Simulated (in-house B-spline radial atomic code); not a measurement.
Whole-atom quantities along the 53-electron series, configuration 1s2 2s2 2p6 3s2 3p6 3d10 4s2 4p6 4d10 4f5/2(6) 4f7/2(1). Breit and QED terms are first order and not part of the total energy; the density at the nucleus is averaged over the nuclear charge. Computed with a B-spline radial code for spherical atoms: Dirac-Hartree-Fock, jj configuration that fills j = l - 1/2 first, finite nuclei.

For ions that NIST doesn't list, the configuration is carried over from the isoelectronic series.

```csv
ion,Z,E/Z² (Eh),Σ<r²> (bohr²),n(0)/Z³ (bohr⁻³),Lamb diamagnetic shielding (ppm),repulsion over attraction,Breit energy (eV),vacuum polarisation (eV)
Rf51+,104,-3.4189,2.3769,12.936,16122,0.084111,1541.93,-465.32
Db52+,105,-3.4372,2.3095,13.689,16425.3,0.082957,1598.64,-496.45
Sg53+,106,?,?,?,?,?,?,?
Bh54+,107,-3.4745,2.1826,15.362,17056.4,0.080664,1717.69,-565.61
Hs55+,108,?,?,?,?,?,?,?
Mt56+,109,-3.5129,2.0651,17.206,17721.8,0.078391,1844.68,-644.76
Ds57+,110,-3.5325,2.0097,18.2,18068.6,0.077261,1911.37,-688.58
Rg58+,111,-3.5525,1.9562,19.357,18427.4,0.076127,1980.45,-736.19
Cn59+,112,-3.5728,1.9047,20.541,18796.4,0.075,2051.84,-787.03
Fl61+,114,-3.6146,1.8072,23.201,19571.2,0.072747,2202.27,-900.71
Mc62+,115,?,?,?,?,?,?,?
Lv63+,116,-3.6581,1.7163,26.332,20400.7,0.070494,2363.78,-1033.01
Ts64+,117,-3.6806,1.6731,28.098,20838.2,0.069366,2449.06,-1107.19
Og65+,118,-3.7036,1.6314,30.005,21292.1,0.068238,2537.56,-1187.3
```

Q: Fill in the row of Sg53+.

A: E/Z² (Eh): -3.4557; Σ<r²> (bohr²): 2.2448; n(0)/Z³ (bohr⁻³): 14.497; Lamb diamagnetic shielding (ppm): 16736.6; repulsion over attraction: 0.081809; Breit energy (eV): 1657.2; vacuum polarisation (eV): -529.82.

Q: Fill in the row of Hs55+.

A: E/Z² (Eh): -3.4936; Σ<r²> (bohr²): 2.1227; n(0)/Z³ (bohr⁻³): 16.321; Lamb diamagnetic shielding (ppm): 17385.4; repulsion over attraction: 0.079521; Breit energy (eV): 1780.22; vacuum polarisation (eV): -604.17.

Q: Fill in the row of Mc62+.

A: E/Z² (Eh): -3.6362; Σ<r²> (bohr²): 1.7609; n(0)/Z³ (bohr⁻³): 24.747; Lamb diamagnetic shielding (ppm): 19979.4; repulsion over attraction: 0.071618; Breit energy (eV): 2281.63; vacuum polarisation (eV): -964.65.

Q: With what power of Z does the column «Breit energy (eV)» change over this range?

A: A fit of the logarithm of its size against log Z from Z = 104 to 118 has slope 3.94.

Run times: 14 timed runs behind this took 0.49 to 0.82 s of wall time each (median 0.7 s), on one thread (processor not recorded).
